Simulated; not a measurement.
Reactions of C2H6FNOSi, SMILES `C[SiH2]OC(=N)F`.

Gas-phase electronic energies from the program, PBE0-D4/def2-TZVP geometries. CCSD(T)/CBS adds triple-zeta CCSD(T) − MP2 to the extrapolated MP2 energy (def2 sets, frozen cores). This one scheme is used for every species, atoms too. For atomizations the MP2-based limit and the directly extrapolated one differ by several kJ/mol either way, and by 10 to 25 for some Ge, Se and Sn compounds, so smaller differences from it don't rank the levels. DFT in def2-TZVPP. No spin–orbit coupling; open shells (•) take unrestricted orbitals. Spin–orbit coupling would lower the free atoms: a little for C, F, O, Si. Elements past krypton have def2 core potentials. For Nb, Te outer-core shells are correlated without core-valence functions, so the limit isn't a true one: a few kJ/mol of doubt a bond, and 10 to 20 or more in all where bonds break to atoms. Each species was taken in one conformer, which may not be the lowest.

```tsv
reaction	r2SCAN-D4 (kJ/mol)	HF/CBS(def2) (kJ/mol)	PBE0-D4 (kJ/mol)	ωB97M-V (kJ/mol)	CCSD(T)/CBS(def2) (kJ/mol)
`C[SiH2]OC(=N)F` → 2 C• + F• + 6 H• + N• + O• + Si•	4643	3266	4633	4652	4626
`C[SiH2]OC(=N)F` + `OB(O)[TeH]` → `C[SiH2][Te]B(O)O` + `N=C(O)F`	5	23	-5	7	4
`C[SiH2]OC(=N)F` + `BN` → `BNC(=N)F` + `C[SiH2]O`	-2	-5	-3	-3	-7
`C[SiH2]OC(=N)F` + `O[SiH3]` → `N=C(F)O[SiH3]` + `C[SiH2]O`	6	6	6	6	6
`C[SiH2]OC(=N)F` + H₂ → `N=C(F)O[SiH3]` + CH₄	-11	-36	-14	-13	-14
`C[SiH2]OC(=N)F` + `[OH][Nb]([OH])([OH])([Cl])[Cl]` → `C[O][Nb]([OH])([OH])([Cl])[Cl]` + `N=C(F)O[SiH3]`	76	77	76	80	74
`C[SiH2]OC(=N)F` + `SS` → `C[SiH2]SS` + `N=C(O)F`	9	32	1	12	13
`C[SiH2]OC(=N)F` + `OCF` → `C[SiH2]C(O)F` + `N=C(O)F`	98	121	94	98	103
`C[SiH2]OC(=N)F` + `CN[SiH3]` → `C[SiH2]N(C)[SiH3]` + `N=C(O)F`	18	33	14	17	18
`C[SiH2]OC(=N)F` → `O=CNC(F)[SiH3]`	141	150	132	141	141
```

Largest T1 diagnostic: 0.021, for `C[O][Nb]([OH])([OH])([Cl])[Cl]`.

Wall-clock times of runs on species here (2 to 16 atoms): PBE0-D4/def2-TZVPP single point (20 runs), 0.05 to 15 s each on 2 to 4 threads, plus one NVIDIA H100 GPU for 3 of the runs; PBE0-D4/def2-TZVP vibrational analysis (16 runs), 0.15 s to 3.6 min each on 2 to 4 threads, plus one NVIDIA H100 GPU for one of the runs. They ran on various AMD EPYC, Arm Neoverse and Intel Xeon processors (where recorded). Some hosts and some GPUs were shared, and the program was a development build.
